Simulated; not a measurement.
Reactions of C₃H₅FSi, SMILES `C#CC[SiH2]F`.

Calculated with an electronic-structure code (gas phase, PBE0-D4/def2-TZVP geometries, no zero-point term in ΔE). CBS: MP2 limit from def2 TZ/QZ plus the TZ coupled-cluster correction, frozen cores. This one scheme is used for every species. Functionals use def2-TZVPP. Each species was taken in one conformer, which may not be the lowest.

```tsv
reaction	ωB97M-V (kJ/mol)	B2PLYP (kJ/mol)	CCSD/CBS(def2) (kJ/mol)	HF/CBS(def2) (kJ/mol)	CCSD(T)/CBS(def2) (kJ/mol)
`C#CC[SiH2]F` + `C=COCC` → `C=CO[SiH2]F` + `C#CCCC`	-121	-125	-129	-138	-127
`C#CC[SiH2]F` → `FC1C=C1[SiH3]`	243	255	261	268	258
`C#CC[SiH2]F` + `BC(F)OC=O` → `BC(F)[SiH2]F` + `C#CCOC=O`	28	28	31	40	29
`C#CC[SiH2]F` → `CC1=C(F)[SiH2]1`	206	220	228	245	223
`C#CC[SiH2]F` + H₂ → `C#CC[SiH3]` + H–F	119	119	115	120	116
```

Largest T1 diagnostic: 0.015, for `C#CCOC=O`.

Wall times of runs on species here: PBE0-D4/def2-TZVP vibrational analysis (7 runs), 0.15 s to 2.7 min each. They ran on 2 to 4 threads of AMD EPYC 9R14 or Arm Neoverse V1 (where recorded). Some shared hosts; development build.
